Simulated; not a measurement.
Reactions of C2H8B2O (`CBCBO`).

Gas-phase electronic energies from the program, PBE0-D4/def2-TZVP geometries. CCSD(T)/CBS adds triple-zeta CCSD(T) − MP2 to the extrapolated MP2 energy (def2 sets, frozen cores). This one scheme is used for every species. DFT in def2-TZVPP. Triplets are unrestricted, without spin–orbit coupling. Each species was taken in one conformer, which may not be the lowest.

```
                                             reaction  CCSD(T)/CBS(def2) (kcal/mol)
                          `CBCBO` + H₂ → `BCBO` + CH₄                             ?
                                    `CBCBO` → `CBBOC`                          35.4
                        `CBCBO` + H₂O → `CBCO` + `BO`                          30.0
                          `CBCBO` + H₂ → `BCBC` + H₂O                          29.1
     `CBCBO` + `[NH2][AlH2]` → `OB[NH][AlH2]` + `CBC`                             ?
            `CBCBO` + `CC(=N)S` → `CC(=N)SBO` + `CBC`                         -11.8
`CBCBO` + `O[SiH2][SiH3]` → `CBO[SiH2][SiH3]` + `CBO`                         -30.2
                 `CBCBO` → `[CH2]` (triplet) + `CBBO`                             ?
                 `CBCBO` → `[CH2]` (triplet) + `BCBO`                         116.4
            `CBCBO` + `[SiH3]S` → `OBCS[SiH3]` + `BC`                          17.9
```

Problem. Fill in the missing values. (An estimate is asked.)

Solution. The calculation gave: `CBCBO` + H₂ → `BCBO` + CH₄: -3.9 kcal/mol; `CBCBO` + `[NH2][AlH2]` → `OB[NH][AlH2]` + `CBC`: -20.3 kcal/mol; `CBCBO` → `[CH2]` (triplet) + `CBBO`: +127.7 kcal/mol.

Largest T1 diagnostic: 0.014, for `CC(=N)SBO`.

Wall-clock times of runs on species here (2 to 14 atoms): PBE0-D4/def2-TZVPP single point (22 runs), 0.05 to 5.5 s each; PBE0-D4/def2-TZVP vibrational analysis (20 runs), 0.15 s to 5.4 min each. They ran on 2 to 4 threads of various AMD EPYC, Arm Neoverse and Intel Xeon processors (where recorded). Some hosts were shared, so the times are rough. The program was a development build.
